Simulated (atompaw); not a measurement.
**Scattering properties, PAW (atompaw) potential for Cu (Z = 29)**

copper (Cu), PAW, made with atompaw 4.2.0.5 (PBE, scalar-relativistic). Core [Ar], reference 3d9 4s2 4p0. Waves: 4s (bound): rc 2.10 bohr; 4s channel at 0.25 Ry: rc 2.62 bohr; 4p (bound, empty): rc 2.62 bohr; 4p channel at 1.55 Ry: rc 2.62 bohr; 3d (bound): rc 1.38 bohr; 3d channel at 1.45 Ry: rc 1.38 bohr. Local part: bessel scheme, radius 1.82 bohr. Core correction: smooth core density matched at 2.58 bohr. Augmentation charge: sinc compensation charge, radius 2.50 bohr; PAW radius 2.62 bohr; waves and projectors: custom polynom2 7 10 vanderbiltortho.

The phase is arctan(r·u′/u) with u = r·R(r), unwrapped; energies in Ry, scanned from -3 to 5 Ry. A pole is an energy at which the radial function vanishes at the test radius. The pseudo phase is shifted by a multiple of π to meet the all-electron one at the reference energy, and phase errors are pseudo minus all-electron; the curves can meet again beyond the range given. Levels narrower than the energy grid can be missing from the lists of poles.

Task: For each channel, where are the poles, and over which energies does the pseudopotential scatter like the atom?

Result:

```tsv
channel	radius (bohr)	reference energy (Ry)	poles, all-electron	poles, pseudo	unbroken range about the reference energy with phases within 0.05 rad	phase error 1 Ry above the reference energy (rad)
s	2.64	-0.43	0.94	0.93, 3.27	below 1.7	-0.000
p	2.64	-0.09	1.96	1.96	below 4.6	-0.000
d	2.64	-0.70	-0.63, 3.81	-0.63, 3.89	the whole range	+0.001
```

Phases in the s channel:

| E (Ry) | all-electron | pseudo |
| --- | --- | --- |
| -3.00 | 1.312 | 1.305 |
| -2.76 | 1.296 | 1.289 |
| -2.52 | 1.276 | 1.270 |
| -2.28 | 1.252 | 1.246 |
| -2.04 | 1.220 | 1.214 |
| -1.80 | 1.178 | 1.173 |
| -1.56 | 1.119 | 1.114 |
| -1.32 | 1.028 | 1.024 |
| -1.08 | 0.875 | 0.872 |
| -0.84 | 0.577 | 0.575 |
| -0.60 | -0.016 | -0.017 |
| -0.36 | -0.716 | -0.716 |
| -0.12 | -1.114 | -1.114 |
| 0.12 | -1.312 | -1.312 |
| 0.36 | -1.425 | -1.425 |
| 0.60 | -1.498 | -1.499 |
| 0.84 | -1.552 | -1.554 |
| 1.08 | -1.594 | -1.599 |
| 1.32 | -1.630 | -1.642 |
| 1.56 | -1.662 | -1.689 |
| 1.80 | -1.693 | -1.754 |
| 2.04 | -1.725 | -1.889 |
| 2.28 | -1.760 | -2.550 |
| 2.52 | -1.799 | -4.311 |
| 2.76 | -1.846 | -4.579 |
| 3.00 | -1.907 | -4.663 |
| 3.24 | -1.991 | -4.708 |
| 3.48 | -2.117 | -4.737 |
| 3.72 | -2.322 | -4.758 |
| 3.96 | -2.681 | -4.776 |
| 4.20 | -3.231 | -4.790 |
| 4.44 | -3.750 | -4.803 |
| 4.68 | -4.069 | -4.814 |
| 4.92 | -4.253 | -4.825 |

The atompaw run behind this needed 5.5 s (wall time) on one thread (processor not recorded).
